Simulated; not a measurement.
`[Br][GaH][Br]` + `CB(Cl)CF` → `[F][GaH][Br]` + `CB(Cl)CBr`  (redistribution)

Program: an electronic-structure code. Geometries: PBE0-D4/def2-TZVP. ΔE: electronic, gas phase. CCSD(T)/CBS is the MP2 limit (def2-TZVPP, def2-QZVPP) plus CCSD(T) − MP2 in def2-TZVPP, frozen cores. Functionals use def2-TZVPP. For Br, Ga outer-core shells are correlated without core-valence functions, which leaves a few kJ/mol of doubt a bond. Scalar relativity is left out up to krypton. Each species was taken in one conformer, which may not be the lowest.

`[Br][GaH][Br]`:

Cartesian coordinates in Å:
```
Br -0.159 2.051 -0.683
Ga 0.043 -0.150 -0.149
Br -0.238 -0.672 2.047
H 0.354 -1.229 -1.215
```

`CB(Cl)CF`:

```xyz
10

C     1.080   -0.441   -0.772
B     0.123   -0.332    0.439
Cl    0.340   -1.316    1.883
C    -1.108    0.639    0.481
F    -1.243    1.390   -0.679
H     0.507   -0.801   -1.636
H     1.427    0.555   -1.064
H     1.934   -1.099   -0.616
H    -1.023    1.330    1.330
H    -2.037    0.076    0.635
```

`[F][GaH][Br]`:

Z-matrix (Å, degrees):
```
Ga
F 1 1.745
Br 1 2.265 2 113.7
H 1 1.543 2 120.1 3 -180.0
```

`CB(Cl)CBr`:

```xyz
10

C     0.572    0.500   -1.169
B    -0.225   -0.449   -0.230
Cl   -1.193   -1.748   -0.923
C    -0.187   -0.338    1.333
Br   -1.584    1.018    1.580
H     1.497   -0.018   -1.454
H     0.044    0.719   -2.098
H     0.860    1.435   -0.684
H    -0.506   -1.212    1.894
H     0.721    0.091    1.752
```

| level | ΔE (eV) |
| --- | --- |
| r2SCANh-D4 | 0.05 |
| r2SCAN | 0.04 |
| r2SCANh | 0.06 |
| MP2/CBS(def2) | -0.12 |

Problem. What does CCSD(T)/CBS give? (Estimate.)

Solution. The program gave: -0.04 eV. The listed levels differ from it by 0.09, 0.08, 0.10, -0.08 eV.

Largest T1 diagnostic among the species: 0.012.

From r2SCAN to r2SCAN0 (25 % exact exchange), in def2-TZVPP and without D4, ΔE moves by +0.05 eV. In def2-TZVPP, CCSD(T) changes the Hartree–Fock value by −0.28 eV (the triples alone add −0.04 eV) and MP2 changes it by −0.37 eV.

CCSD(T)/CBS has its own doubt, a few kJ/mol and more with outer-core shells, so smaller differences from it don't rank the levels.

Wall times of runs on species here (4 to 10 atoms): PBE0-D4/def2-TZVPP single point (4 runs), 2.1 to 4.3 s each; r2SCANh-D4/def2-TZVPP single point (4 runs), 2.9 to 8 s each; MP2/def2-QZVPP single point (4 runs), 15 to 38 s each; PBE0-D4/def2-TZVP relaxation (4 runs), 21 to 60 s each; CCSD(T)/def2-TZVPP single point (4 runs), 28 s to 4.7 min each; PBE0-D4/def2-TZVP vibrational analysis (4 runs), 67 s to 3.4 min each. They ran on 2 to 4 threads of Arm Neoverse V1 or Intel Xeon Platinum 8488C (where recorded). Some hosts were shared, and the program was a development build.
